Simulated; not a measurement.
Reaction (redistribution): `[CH3][Cd][CH3]` + `[F][Nb]([F])(=[S])[Cl]` → `[CH3][Cd][F]` + `[CH3][Nb]([F])(=[S])[Cl]`

Calculated with an electronic-structure code (gas phase, PBE0-D4/def2-TZVP geometries, no zero-point term in ΔE). CCSD(T)/CBS is the MP2 limit (def2-TZVPP, def2-QZVPP) plus CCSD(T) − MP2 in def2-TZVPP, frozen cores. Functionals use def2-TZVPP. B3LYP here is the variant with VWN-RPA as its local correlation; programs differ in this. HSE06 is defined as in plane-wave codes. def2 core potentials past Kr. For Cd, Nb outer-core shells are correlated without core-valence functions, which leaves a few kJ/mol of doubt a bond.

Is it downhill or uphill in electronic energy at CCSD(T)/CBS, and by how much? (An estimate is asked.)

The calculation gave: Uphill: ΔE = +79.1 kJ/mol.

What do these levels give: PBE-D4, revPBE-D4, B97M-V, r2SCAN0-D4, B2PLYP, B3LYP, r2SCANh, HSE06, RPA@PBE/def2-TZVPP, MP2/def2-TZVPP, MP2/def2-QZVPP, SCS-MP2/def2-QZVPP? (Estimate.)

The calculation gave: PBE-D4 90.6, revPBE-D4 89.8, B97M-V 86.2, r2SCAN0-D4 86.6, B2PLYP 90.0, B3LYP 88.2, r2SCANh 89.0, HSE06 89.2, RPA@PBE/def2-TZVPP 90.0, MP2/def2-TZVPP 95.4, MP2/def2-QZVPP 88.5, SCS-MP2/def2-QZVPP 84.0 kJ/mol.

Largest T1 diagnostic among the species: 0.023, so the coupled-cluster value is less sure than usual.

Leaving LDA and LC-ωPBE aside and taking each functional with its dispersion term where it has one, the values, not all of them listed here, spread over 9.6 kJ/mol, from BHLYP-D4 to PBE-D4. LDA lies +7.7 kJ/mol from PBE without D4. At CCSD(T), def2-SVP lies +15.4 kJ/mol from the extrapolated value and def2-TZVPP +10.3 kJ/mol. From BLYP to BHLYP (50 % exact exchange), in def2-TZVPP and without D4, ΔE moves by −6.3 kJ/mol.

Wall times of runs on species here (5 to 9 atoms): LC-wPBE/def2-TZVPP single point, 1.2 s on 4 threads; BHLYP-D4/def2-TZVPP single point (4 runs), 1.3 to 5 s each on 2 to 4 threads; B97M-V/def2-TZVPP single point (4 runs), 4.4 to 13 s each on 2 to 4 threads; CCSD(T)/def2-TZVPP single point (4 runs), 69 s to 4.5 min each on 2 to 4 threads. The processor was Arm Neoverse V1 (where recorded). Some hosts were shared, and the program was a development build.
